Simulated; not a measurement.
Reaction (formal exchange of groups at the Sn–Br bond): `[OH][Sn]([OH])([OH])[Br]` + CH₄ → `[CH3][Sn]([OH])([OH])[OH]` + HBr

Gas-phase electronic energies from the program, PBE0-D4/def2-TZVP geometries. CCSD(T)/CBS adds triple-zeta CCSD(T) − MP2 to the extrapolated MP2 energy (def2 sets, frozen cores). This one scheme is used for every species. Elements past krypton have def2 core potentials. For Br, Sn outer-core shells are correlated without core-valence functions, which leaves a few kJ/mol of doubt a bond. Scalar relativity is left out up to krypton. One conformer a species, not always the lowest.

`[OH][Sn]([OH])([OH])[Br]`:

```xyz
8

O    -0.773   -1.656   -0.091
Sn   -0.133    0.166    0.114
O     1.806    0.112    0.163
O    -0.568    1.282   -1.406
Br   -1.162    1.106    2.131
H    -1.543   -1.844    0.452
H     2.149   -0.714    0.517
H     0.225    1.550   -1.881
```

CH₄:

Z-matrix (Å, degrees):
```
C
H 1 1.090
H 1 1.090 2 109.5
H 1 1.090 2 109.5 3 -120.0
H 1 1.090 2 109.5 3 120.0
```

`[CH3][Sn]([OH])([OH])[OH]`:

```xyz
11

C     1.657   -0.789   -0.083
Sn   -0.245    0.116    0.012
O    -0.480    1.202    1.627
O    -1.703   -1.193    0.017
O    -0.588    1.310   -1.503
H     1.612   -1.761    0.404
H     1.939   -0.910   -1.128
H     2.381   -0.153    0.424
H    -1.297    0.989    2.085
H    -2.374   -0.983   -0.637
H    -0.901    2.172   -1.216
```

HBr:

Cartesian coordinates in Å:
```
Br -0.063 -0.472 0.527
H 0.063 0.472 -0.527
```

```json
{"species": "`[OH][Sn]([OH])([OH])[Br]`", "CCSD/def2-TZVPP energy (Eh)": "-3013.63639"}
{"species": "CH₄", "CCSD/def2-TZVPP energy (Eh)": "-40.43238"}
{"species": "`[CH3][Sn]([OH])([OH])[OH]`", "CCSD/def2-TZVPP energy (Eh)": "-480.73119"}
{"species": "HBr", "CCSD/def2-TZVPP energy (Eh)": "-2573.29970"}
```

Work out ΔE.

ΔE = (-480.73119) + (-2573.29970) − (-3013.63639) − (-40.43238) = 0.03788 Eh = +23.8 kcal/mol. CCSD(T)/CBS gives +25.2 kcal/mol.

Largest T1 diagnostic among the species: 0.013.

In def2-TZVPP, CCSD(T) changes the Hartree–Fock value by −5.5 kcal/mol (the triples alone add −0.1 kcal/mol) and MP2 changes it by −4.9 kcal/mol. Leaving LDA and LC-ωPBE aside and taking each functional with its dispersion term where it has one, the values, not all of them listed here, spread over 2.5 kcal/mol, from ωB97M-V to B97M-V. LDA lies −2.0 kcal/mol from PBE without D4. At CCSD(T), def2-SVP lies +0.9 kcal/mol from the extrapolated value and def2-TZVPP −1.5 kcal/mol.

Wall-clock times of runs on species here (2 to 11 atoms): PBE0-D4/def2-TZVPP single point (4 runs), 0.25 to 12 s each; LC-wPBE/def2-TZVPP single point (3 runs), 0.55 to 13 s each; CCSD(T)/def2-SVP single point (4 runs), 0.2 to 40 s each; wB97M-V/def2-TZVPP single point (4 runs), 0.9 to 39 s each; PBE0-D4/def2-TZVP vibrational analysis (4 runs), 1.7 s to 6.7 min each; CCSD(T)/def2-TZVPP single point (4 runs), 0.55 s to 12 min each. They ran on 2 to 4 threads of various AMD EPYC and Intel Xeon processors (where recorded). Some hosts were shared, so the times are rough. The program was a development build.
